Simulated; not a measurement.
A set of 12 reactions (group exchange), with CCSD(T)/CBS values in kJ/mol:

```tsv
reaction	ΔE
`CC[SiH](O)P` + SiH₄ → `CC[SiH](O)[SiH3]` + PH₃	27.7
`[SH][GeH]([SH])[SH]` + `C=C=NC` → `[SH][GeH2][SH]` + `C=C=NCS`	105.6
`[OH][Zn][SH]` + CH₃OH → `O[CH2][Zn][SH]` + H₂O	76.6
`CNC[TeH]` + CH₃OH → `OC[TeH]` + `CNC`	-2.3
`CC[SiH](O)P` + CH₄ → `C[SiH](O)P` + `CC`	-4.8
`O[BH][AlH][F]` + BH₃ → `[BH2][AlH][BH]O` + H–F	214.1
`CC[C](=O)[ZnH]` + `CO[CH2][GaH][OH]` → `CO[CH2][GaH][ZnH]` + `CCC(=O)O`	-25.2
`BC(F)(F)F` + `C/C=N/C(=O)O` → `BN=CC` + `O=C(O)C(F)(F)F`	-97.9
`[BH2][AlH][CH3]` + `O=C(O)O[SiH3]` → `[BH2][AlH][O][SiH3]` + `CC(=O)O`	-158.6
`C[Si]1(Cl)CC1` + CH₄ → `C[Si]1(C)CC1` + HCl	104.6
`BCC(F)Br` + CH₄ → `CC(F)Br` + `BC`	3.3
`B[SiH2]O[SiH2]F` + `FC(F)F` → `BC(F)(F)F` + `F[SiH2]O[SiH3]`	-3.4
```

Gas-phase electronic energies from the program, PBE0-D4/def2-TZVP geometries. CCSD(T)/CBS is the MP2 limit (def2-TZVPP, def2-QZVPP) plus CCSD(T) − MP2 in def2-TZVPP, frozen cores. This one scheme is used for every species. DFT in def2-TZVPP. B3LYP here is the variant with VWN-RPA as its local correlation; programs differ in this. Elements past krypton have def2 core potentials. For Br, Ga, Ge, Te outer-core shells are correlated without core-valence functions, which leaves a few kJ/mol of doubt a bond. Scalar relativity is left out up to krypton. Each species was taken in one conformer, which may not be the lowest.

Q: Give the mean, mean absolute and largest difference (level minus CCSD(T)/CBS, kJ/mol) for: PBE-D4, r2SCAN-D4, PBE0-D4, B2PLYP, r2SCAN, B3LYP, HF/def2-TZVPP, MP2/def2-TZVPP, CCSD(T)/def2-TZVPP, HF/def2-QZVPP, SCS-MP2/def2-QZVPP, HF/CBS(def2), MP2/CBS(def2), CCSD/CBS(def2). (Estimate.)

A: The calculation gave: 
| level | mean | mean absolute | largest |
| --- | --- | --- | --- |
| PBE-D4 | -4.4 | 8.7 | -21.1 |
| r2SCAN-D4 | -1.7 | 4.9 | -12.6 |
| PBE0-D4 | -3.3 | 7.4 | -20.8 |
| B2PLYP | -0.4 | 3.1 | 11.0 |
| r2SCAN | -1.9 | 5.0 | -12.5 |
| B3LYP | -2.6 | 4.9 | -7.8 |
| HF/def2-TZVPP | 2.1 | 10.6 | -24.5 |
| MP2/def2-TZVPP | 1.9 | 3.1 | 10.6 |
| CCSD(T)/def2-TZVPP | -0.3 | 1.2 | -3.3 |
| HF/def2-QZVPP | 2.5 | 11.1 | 25.0 |
| SCS-MP2/def2-QZVPP | 2.2 | 4.3 | 14.8 |
| HF/CBS(def2) | 2.6 | 11.1 | 25.3 |
| MP2/CBS(def2) | 2.2 | 3.9 | 11.2 |
| CCSD/CBS(def2) | 0.0 | 1.6 | -3.5 |

The largest T1 diagnostic in the set is 0.016, for `CC[C](=O)[ZnH]` (customary mark 0.02).

CCSD(T)/CBS is a level of theory with its own doubt, and the functionals carry their triple-zeta basis error, so these figures describe this set and don't rank the functionals.

Wall times of runs on species here (2 to 15 atoms): PBE-D4/def2-TZVPP single point (43 runs), 0.2 to 7.5 s each on 2 to 4 threads, plus one NVIDIA H100 GPU for 3 of the runs; r2SCAN-D4/def2-TZVPP single point (43 runs), 0.45 to 9.5 s each on 2 to 4 threads, plus one NVIDIA H100 GPU for 3 of the runs; MP2/def2-QZVPP single point (28 runs), 8.5 to 34 s each on 2 to 4 threads, plus one NVIDIA H100 GPU for one of the runs; PBE0-D4/def2-TZVP vibrational analysis (32 runs), 0.8 s to 5.1 min each on 2 to 4 threads. They ran on various AMD EPYC, Arm Neoverse and Intel Xeon processors (where recorded). Some hosts and some GPUs were shared with other jobs. The program was a development build.
